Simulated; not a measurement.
PBE against PBE0 for C2H3FSi2, multiplicity 1. Each level is taken at its own relaxed geometries (where no basis is named, def2-TZVP; DFT functionals carry a dispersion term only where D3 is named).

The structure compared is the lowest at PBE0 among those that both levels reach and that pass the checks made (modes over 15 cm⁻¹, clear bonding, no singlet with degenerate open orbitals and, where defined, T1 under 0.022 for singlets or 0.03 for open shells and <S²> within 0.1 of the pure value). Its geometry at PBE0:

```xyz
8

F     -1.6536    -1.2310    -0.7662
Si     2.0821     1.1929     0.7507
C      1.7559    -0.3300    -0.1676
C      0.5962     0.2620     0.1672
Si    -1.2206     0.0888     0.0323
H      1.9981    -1.2385    -0.7081
H     -1.7970    -0.0005     1.3943
H     -1.7611     1.2563    -0.7026
```
Charge 0, spin multiplicity 1.

| quantity | PBE | PBE0 | PBE − PBE0 |
|---|---|---|---|
| FC1=[Si]2C[Si@H]12 (C1) above F[SiH2]C1=[Si]=C1 (Cs) (kcal/mol) | 42.1 | 47.9 | -5.9 |
| FC#C[SiH]=[SiH2] (C1) above F[SiH2]C1=[Si]=C1 (Cs) (kcal/mol) | 78.4 | 85.0 | -6.7 |
| FC1=C[SiH2][Si]1 (C1) above F[SiH2]C1=[Si]=C1 (Cs) (kcal/mol) | 41.0 | 44.8 | -3.8 |
| F[SiH]1C2=C1[SiH2]2 (Cs) above F[SiH2]C1=[Si]=C1 (Cs) (kcal/mol) | 28.3 | 27.9 | +0.4 |
| formed C–Si (bonds: 2 C–H, 4 C–Si, 1 F–Si, 1 H–Si, 1 Si–Si) (C2v) above F[SiH2]C1=[Si]=C1 (Cs) (kcal/mol) | 16.2 | 17.2 | -1.1 |
| F[C@]12[CH][Si@H]1[SiH]2 (C1) above F[SiH2]C1=[Si]=C1 (Cs) (kcal/mol) | 56.8 | 62.2 | -5.4 |
| mean C–C bond (Å) | 1.353 | 1.344 | +0.008 |
| mean C–H bond (Å) | 1.092 | 1.085 | +0.008 |
| mean C–Si bond (Å) | 1.844 | 1.829 | +0.016 |
| mean F–Si bond (Å) | 1.622 | 1.602 | +0.020 |
| mean Si–H bond (Å) | 1.492 | 1.482 | +0.010 |
| highest mode (cm⁻¹) | 3095 | 3192 | -96 |

Energy differences are electronic, without zero-point terms. The ab initio and DFT runs are restricted. Only some starts were tried; other isomers or loose complexes may lie lower. Modes are matched by rank, not by symmetry. 

PBE0 is itself an approximate functional, so these are differences between two approximations. Differences are taken before rounding.
The multiplicity was held at 1; other spin states were not compared, and one may lie lower.
Bonds are judged by distance (1.2 times the sum of covalent radii, 1.32 for bridging hydrogen, 1.5 where pieces are held stiffly; atoms across a flat four-ring of two O, N, S or halogen bridges, and doubly bridged s-block atoms, are not joined).
